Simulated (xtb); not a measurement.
H$_{2}$Be, triplet, geometry from GFN2-xTB (such geometries of metal compounds can be far from the true shape) (a higher spin typed on purpose: for a closed-shell molecule this is an excited state); xtb 6.7.1 with GFN2-xTB with ALPB(water).

A correct input:

Input for xtb:
```
$ xtb mol.xyz --gfn 2 --chrg 0 --uhf 2 --alpb water --json

# file mol.xyz
3

Be    -0.05315013     0.26940729     0.24031424
H      0.48591557    -1.04044807     0.16569329
H     -0.27331505    -0.03718111    -1.12695024
```

It converges to -1.56454 Eh.

Edit:
```diff
-$ xtb mol.xyz --gfn 2 --chrg 0 --uhf 2 --alpb water --json
+$ xtb mol.xyz --gfn 2 --chrg 0 --uhf 2 --json
 # file mol.xyz
-3
+2
```

**Question.** Predict the outcome of the edited job.

**Answer.** The first line of the XYZ file counts one atom too few, and `--alpb water` is gone. The program reads only Be and the first H, so it computes gas-phase BeH, as a doublet despite `--uhf 2`. The run ends without an error, but with the wrong result: -1.09692 Eh against -1.56454 Eh for the correct input (293.4 kcal/mol). Most of the difference comes from the missing H atom; the rest comes from the lost solvation, which contributes -0.0404 Eh to the energy of the correct input. Signs: gap 2.43 eV in place of 2.45 eV; gradient norm 0.026 Eh/bohr in place of 0.008 Eh/bohr.

Edit:
```diff
 # file mol.xyz
-3
+4
+H     0.48591557   -1.04044807    0.16569329
```

**Question.** What does the program do after this edit?

**Answer.** The line of atom 2 was pasted twice. The program stops before any SCF cycle: `-1- Found *very* short distance of  0.000E+00 for H2-H3`.

Edit:
```diff
-H     -0.27331505    -0.03718111    -1.12695024
+H    -0.11919961    0.17743077   -0.16986510
```

**Question.** Predict the outcome of the edited job.

**Answer.** Atom 3 was placed far too close to atom 1. The run ends without an error, but with the wrong result: 0.46969 Eh against -1.56454 Eh for the correct input (2.03 Eh). Signs: gap 1.32 eV in place of 2.45 eV; gradient norm 9.152 Eh/bohr in place of 0.008 Eh/bohr.

Edit:
```diff
-$ xtb mol.xyz --gfn 2 --chrg 0 --uhf 2 --alpb water --json
+$ xtb mol.xyz --gfn 2 --chrg 0 --uhf 2 --alpb water --solvent --json
```

**Question.** What does the program do after this edit?

**Answer.** An option is misspelt. The program ignores the option; the run is otherwise unchanged.
